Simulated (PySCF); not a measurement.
**What settings do to a single point of [Eu(Cp)2]+**

The sound run of [Eu(Cp)2]+ (singlet in the valence; each metal's 4f electrons, 6 of them, lie in its core potential, out of spins and levels; a saddle point, relaxed within its symmetry) uses PySCF 2.14.0, RKS PBE0, Eu lcecp-1-SVP with ECP52, C def2-SVP, H def2-SVP; non-relativistic Hamiltonian with scalar-relativistic core potentials where named; density fitting; no spin-orbit coupling, grid (50, 194), threshold 1e-8 Eh and 55 cycles, at the relaxed geometry:

```xyz
21

Eu    0.0000    0.0000    0.0000
C     0.0000    1.2073    2.3779
C    -1.1482    0.3731    2.3779
C    -0.7096   -0.9767    2.3779
C     0.7096   -0.9767    2.3779
C     1.1482    0.3731    2.3779
H     0.0000    2.2980    2.4354
H    -2.1855    0.7101    2.4354
H    -1.3507   -1.8591    2.4354
H     1.3507   -1.8591    2.4354
H     2.1855    0.7101    2.4354
C     0.0000   -1.2073   -2.3779
C    -1.1482   -0.3731   -2.3779
C    -0.7096    0.9767   -2.3779
C     0.7096    0.9767   -2.3779
C     1.1482   -0.3731   -2.3779
H     0.0000   -2.2980   -2.4354
H    -2.1855   -0.7101   -2.4354
H    -1.3507    1.8591   -2.4354
H     1.3507    1.8591   -2.4354
H     2.1855   -0.7101   -2.4354
```

There Eu1 has a Mulliken charge of 1.16 e and the dipole about the centre of mass is 0.00 D. Each run below changes one thing and starts from free metal ions and neutral atoms unless it says otherwise; with 55 cycles, smearing, a level shift and second-order steps follow where DIIS fails, and their cycles count. Energy shifts count from the sound run. On f atoms grids over 110 angular points are at least (60, 302).

```
                change    outcome  cycles  energy shift (eV)  largest force component (eV/Å)  charge on Eu1 (e)  dipole about the centre of mass (D)
all coordinates × 1.12  converged       8               8.56                            3.36               1.21                                 0.00
       threshold 1e-06  converged       7             0.0000                            0.00               1.16                                 0.00
```

**Question.** How does the run with this change end: grid (15, 26)?

**Answer.** outcome converged, cycles 9, energy shift (eV) 1.48, largest force component (eV/Å) 0.65, charge on Eu1 (e) 1.37, dipole about the centre of mass (D) 0.00.

Unsound on purpose, so not properties of the compound: grid (15, 26).

Forces carry noise of the integration grid, about 0.01 to 0.03 eV/Å.

An lcecp potential fixes the number of 4f electrons, so in runs with it no electron can move into or out of that shell.

Cost: 5 timed runs behind this (inputs of 21 atoms) took 14 s to 2.4 min of wall time each (median 1.8 min), on 4 threads of Arm Neoverse V1. The hosts were shared, so the times are rough.
